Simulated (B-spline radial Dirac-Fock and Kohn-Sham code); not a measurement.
# Characteristic X-ray lines: Lr⁸²⁺

System: Lr⁸²⁺, configuration [Ar] 3d3.

The run's input, task.json:

```json
{"items": [{
  "Z": 103,
  "q": 82,
  "cfg": [[1, 0, 2], [2, 0, 2], [2, 1, 6], [3, 0, 2], [3, 1, 6], [3, 2, 3]],
  "A": 266,
  "rrms": 5.9465,
  "do": ["binding"]
}]}
```

Launch: `python xray_run.py task.json out`

Level of theory: multi-electron Dirac-Fock with separately optimised hole states, Breit and Lamb-shift corrections added in first order; a radial B-spline solver. A line energy is the difference of two single-hole energies; the list is a selection of electric-dipole transitions between resolved j subshells. Electron correlation is not included.

| line | energy (eV) | wavelength (Å) |
| --- | --- | --- |
| Kβ1 (K-M3) | 148196.1 | 0.083662 |
| Kβ3 (K-M2) | 146395.3 | 0.084691 |
| Kα1 (K-L3) | 130848.8 | 0.094754 |
| Kα2 (K-L2) | 124016.2 | 0.099974 |
| Lβ3 (L1-M3) | 25105.7 | 0.49385 |
| Lβ4 (L1-M2) | 23304.8 | 0.53201 |
| Lη (L2-M1) | 21992.8 | 0.56375 |
| Lℓ (L3-M1) | 15160.3 | 0.81782 |

Values without a named source are computed, but for edge energies of neutral atoms, which are taken from tables.
